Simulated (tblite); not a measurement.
Parent: `[cH:1]1[n:2][nH:3][cH:4][p:5]1`, C2H3N2P.

Computed geometry: GFN2-xTB, gas phase. One conformer each, not checked by frequencies here.

```
coordinate of the parent    value
                   C1–N2  1.305 Å
                   N2–N3  1.318 Å
                   N3–C4  1.346 Å
                   C4–P5  1.722 Å
                   C1–P5  1.762 Å
                N2–C1–P5   115.9°
                C1–N2–N3   110.0°
                N2–N3–C4   116.7°
                N3–C4–P5   111.7°
                C1–P5–C4    85.7°
```

How does the shared frame change in `[Cl:1][c:2]1[n:3][nH:4][cH:5][p:6]1`, C2H2ClN2P? Atoms pair as C1 = C2, N2 = N3, N3 = N4, C4 = C5, P5 = P6 (parent first).

```csv
parent,relative,value in the relative,change
C1–N2,C2–N3,1.309 Å,+0.004
N2–N3,N3–N4,1.320 Å,+0.002
N3–C4,N4–C5,1.345 Å,-0.001
C4–P5,C5–P6,1.723 Å,+0.001
C1–P5,C2–P6,1.776 Å,+0.014
N2–C1–P5,N3–C2–P6,116.3°,+0.4
C1–N2–N3,C2–N3–N4,109.4°,-0.6
N2–N3–C4,N3–N4–C5,117.0°,+0.3
N3–C4–P5,N4–C5–P6,112.4°,+0.7
C1–P5–C4,C2–P6–C5,85.0°,-0.7
```

Of the parent's bonds, C1–P5 changes most (+0.014 Å). Bonds of the relative outside the shared frame: Cl1–C2 1.702 Å. Point group Cs → Cs.

How does the shared frame change in `[N:1]#[C:2][c:3]1[nH:4][n:5][cH:6][p:7]1`, C3H2N3P? Atoms pair as C1 = C6, N2 = N5, N3 = N4, C4 = C3, P5 = P7 (parent first).

```csv
parent,relative,value in the relative,change
C1–N2,C6–N5,1.306 Å,+0.001
N2–N3,N5–N4,1.310 Å,-0.008
N3–C4,N4–C3,1.360 Å,+0.014
C4–P5,C3–P7,1.743 Å,+0.021
C1–P5,C6–P7,1.762 Å,0.000
N2–C1–P5,N5–C6–P7,116.2°,+0.3
C1–N2–N3,C6–N5–N4,110.6°,+0.6
N2–N3–C4,N5–N4–C3,116.6°,-0.1
N3–C4–P5,N4–C3–P7,111.2°,-0.5
C1–P5–C4,C6–P7–C3,85.4°,-0.3
```

Of the parent's bonds, C4–P5 changes most (+0.021 Å). Bonds of the relative outside the shared frame: N1≡C2 1.148, C2–C3 1.397 Å. Point group Cs → Cs.

How does the shared frame change in `[CH2:1]=[CH:2][n:3]1[cH:4][p:5][cH:6][n:7]1` with C1–C2–N3–C4 180°, C4H5N2P? Atoms pair as C1 = C6, N2 = N7, N3 = N3, C4 = C4, P5 = P5 (parent first).

```tsv
parent	relative	value in the relative	change
C1–N2	C6–N7	1.301 Å	-0.004
N2–N3	N7–N3	1.324 Å	+0.006
N3–C4	N3–C4	1.354 Å	+0.008
C4–P5	C4–P5	1.717 Å	-0.005
C1–P5	C6–P5	1.766 Å	+0.004
N2–C1–P5	N7–C6–P5	115.9°	0.0
C1–N2–N3	C6–N7–N3	110.6°	+0.6
N2–N3–C4	N7–N3–C4	115.4°	-1.3
N3–C4–P5	N3–C4–P5	112.6°	+0.9
C1–P5–C4	C6–P5–C4	85.5°	-0.2
```

Of the parent's bonds, N3–C4 changes most (+0.008 Å). Bonds of the relative outside the shared frame: C1=C2 1.325, C2–N3 1.390 Å. Point group Cs → Cs.

How does the shared frame change in `[CH3:1][c:2]1[nH:3][n:4][cH:5][p:6]1`, C3H5N2P? Atoms pair as C1 = C5, N2 = N4, N3 = N3, C4 = C2, P5 = P6 (parent first).

```csv
parent,relative,value in the relative,change
C1–N2,C5–N4,1.305 Å,0.000
N2–N3,N4–N3,1.321 Å,+0.003
N3–C4,N3–C2,1.349 Å,+0.003
C4–P5,C2–P6,1.733 Å,+0.011
C1–P5,C5–P6,1.761 Å,-0.001
N2–C1–P5,N4–C5–P6,116.0°,+0.1
C1–N2–N3,C5–N4–N3,109.8°,-0.2
N2–N3–C4,N4–N3–C2,117.4°,+0.7
N3–C4–P5,N3–C2–P6,110.8°,-0.9
C1–P5–C4,C5–P6–C2,86.0°,+0.3
```

Of the parent's bonds, C4–P5 changes most (+0.011 Å). Bonds of the relative outside the shared frame: C1–C2 1.488 Å.

Of two of the runs behind this (GFN2-xTB geometry optimisation; inputs of 9 to 11 atoms), the shorter took 0.07 s of wall time and the longer 0.17 s, on one thread of Arm Neoverse N1 or Intel Xeon 6975P-C. The hosts were shared with other jobs, which can slow a run.
